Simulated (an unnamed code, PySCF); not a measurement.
C₂H₇BrFNSi (SMILES CC[Si](N)(F)Br), singlet, geometry from GFN2-xTB. Base run: CASSCF(2,4)/STO-3G in PySCF.

The PySCF input:
```python
from pyscf import gto, scf, mcscf
import numpy

mol = gto.M(
    atom='''
C    -2.05663661   -0.38110534    1.75107080
C    -1.37805776    0.89156688    1.25287650
Si    0.28972204    0.57545352    0.43535702
N     1.42474577   -0.11678888    1.50093527
F     0.80082811    1.95757002   -0.23107130
Br    0.15787123   -0.81311968   -1.26841851
H    -1.43417258   -0.88753582    2.48549360
H    -2.23798397   -1.06958808    0.92812244
H    -3.01284398   -0.14738849    2.21493532
H    -1.24433946    1.58135505    2.08799039
H    -2.03738993    1.39522511    0.54263990
H     1.55908976    0.24197811    2.42937457
H     2.25353176   -0.57458332    1.16050453
''',
    basis='sto-3g',
    verbose=4,
)

mf = scf.RHF(mol)
mf.kernel()
mc = mcscf.CASSCF(mf, 4, 2)
mc.fix_spin_(ss=0.0)
mc.kernel()
occ = numpy.linalg.eigvalsh(mc.fcisolver.make_rdm1(mc.ci, mc.ncas, mc.nelecas))[::-1]
ss = mc.fcisolver.spin_square(mc.ci, mc.ncas, mc.nelecas)[0]
print('natural occupations', occ.round(4), ' <S^2>', round(ss, 4))
```

Programs used: unnamed code, PySCF; a row that names a program was run with it.

The base run was repeated with changes; each row names its change, and settings that it needs were set with it.

```csv
change,ΔE vs base (mEh),natural occupations,<S^2> of the state
base,0.000,1.98 0.02 0.00 0.00,0.00
"active space = 6 electrons, 8 orbitals",-23.785,1.99 1.98 1.97 0.03 0.02 0.01 0.00 0.00,0.00
"active space = 4 electrons, 6 orbitals",-16.428,1.98 1.97 0.03 0.02 0.00 0.00,0.00
"active space = 8 electrons, 8 orbitals",-32.773,1.99 1.99 1.98 1.97 0.03 0.02 0.02 0.00,0.00
"code = unnamed; correction = SC-NEVPT2, all electrons",-189.4,-,-
orbitals = fixed (CASCI),13.626,2.00 0.00 0.00 0.00,0.00
correction = SC-NEVPT2,-189.9,1.98 0.02 0.00 0.00,0.00
"active space = 6 electrons, 4 orbitals",4.661,2.00 2.00 1.99 0.02,0.00
solver = newton,-2.396,1.98 0.02 0.00 0.00,0.00
conv_tol = 1e-5,0.000,1.98 0.02 0.00 0.00,0.00
"active space = 4 electrons, 3 orbitals",-3.006,2.00 1.98 0.02,0.00
```

Active orbitals are taken around the Fermi level unless the row says otherwise; CASSCF can end in different local minima, and two programs can end on different orbitals. State-averaged rows give the lowest state.

The unnamed code warned in this series: the state or the total is in doubt.
